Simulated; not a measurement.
## Which is lower?

The two ends of one reaction step of CH₇Cl₂FSi₂, singlet (PBE0-D4/def2-TZVP).

A:

| atom | x (Å) | y (Å) | z (Å) |
| --- | --- | --- | --- |
| Si1 | -1.1096 | 1.1229 | -0.3624 |
| Si2 | 1.2293 | -2.6781 | 1.3404 |
| Cl3 | -0.8584 | -0.7298 | -1.1668 |
| Cl4 | -3.0997 | 1.4906 | -0.1663 |
| C5 | -0.2777 | 2.4111 | -1.3716 |
| H6 | 1.0036 | -1.3438 | 1.9484 |
| F7 | -0.4939 | 1.0855 | 1.0982 |
| H8 | 2.0407 | -3.5133 | 2.2640 |
| H9 | -0.0735 | -3.3453 | 1.0937 |
| H10 | 1.9593 | -2.5246 | 0.0561 |
| H11 | 0.7901 | 2.1946 | -1.4478 |
| H12 | -0.7023 | 2.4385 | -2.3766 |
| H13 | -0.4081 | 3.3917 | -0.9089 |

B:

Si1  (-0.788, -0.144, -0.737)
Si2  (0.460, -1.682, 0.512)
Cl3  (-1.196, -1.077, -2.528)
Cl4  (-2.564, 0.128, 0.267)
C5  (-0.008, 1.497, -1.073)
H6  (0.670, 0.472, 2.329)
F7  (0.798, 1.384, 2.223)
H8  (0.558, -1.246, 1.941)
H9  (-0.221, -3.000, 0.507)
H10  (1.844, -1.813, -0.014)
H11  (0.916, 1.364, -1.640)
H12  (-0.691, 2.119, -1.656)
H13  (0.221, 1.999, -0.131)
(Å)

Program: an electronic-structure code. Basis: def2-TZVPP. Cores are frozen in the correlated methods. B3LYP uses VWN-RPA correlation.

Problem. Which structure is lower at CCSD(T), and by how much? (To be estimated.)

Solution. By the calculation: A, by 145.2 kJ/mol (electronic energy, against the other). By their contacts, A is a complex of CH₃Cl₂FSi ([CH3][Si]([F])([Cl])[Cl]) + SiH₄ and B is a complex of CH₆Cl₂Si₂ ([CH3][Si]([SiH3])([Cl])[Cl]) + HF.

All methods give the same order:

| method | E(B) − E(A) (kJ/mol) |
| --- | --- |
| SPW92 | 117.9 |
| PBE-D4 | 118.3 |
| BLYP-D4 | 137.1 |
| r2SCAN-D4 | 143.1 |
| B97M-V | 149.1 |
| PBE0-D4 | 126.2 |
| B3LYP-D4 | 142.6 |
| r2SCAN0-D4 | 144.3 |
| BHLYP-D4 | 152.5 |
| CAM-B3LYP-D4 | 152.2 |
| wB97X-V | 144.9 |
| wB97M-V | 149.2 |
| B2PLYP | 151.4 |
| PBE-QIDH | 140.0 |
| RPA on PBE | 148.6 |
| HF | 180.0 |
| MP2 | 147.0 |
| CCSD | 150.4 |
| CCSD(T) | 145.2 |

The T1 diagnostic stays at or below 0.011.

Labels in which every atom is bracketed show which atoms are joined, not bond orders.

For scale, one of the runs: CCSD(T)/def2-TZVPP, 328 basis functions, launched by `dft run in.yaml --threads 4 --pin off --events-out ev --progress --plain --max-ram 66560MiB --backend cuda --devices 0, --max-vram 37GiB`. Time: 9.5 s of wall clock on 4 CPU threads of an AMD EPYC 7R13 and a share of one NVIDIA H100; the host was shared. Peak host memory: 0.84 GiB.
